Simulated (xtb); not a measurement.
F₃In, triplet, geometry from GFN2-xTB (such geometries of metal compounds can be far from the true shape) (a higher spin typed on purpose: for a closed-shell molecule this is an excited state).

Here is a job for xtb.
```
$ xtb mol.xyz --gfn 1 --uhf 2 --etemp 1000 --json

# file mol.xyz
4

In    -0.00000000    -0.00000000    -0.00000000
F     -1.99079778    -1.21099599     0.03539377
F      0.01794243     2.18957193    -0.79780488
F      1.97285535    -0.97857595     0.76241111
```

Problem. What does this run give for the dipole moment, partial charges in atom order, total energy (a free energy at this electronic temperature)?

Solution. 
The dipole moment is 0.00 D and the partial charges in atom order is In1 0.67, F2 -0.22, F3 -0.22, F4 -0.22. The total energy (a free energy at this electronic temperature) comes out as -16.8707 Eh.
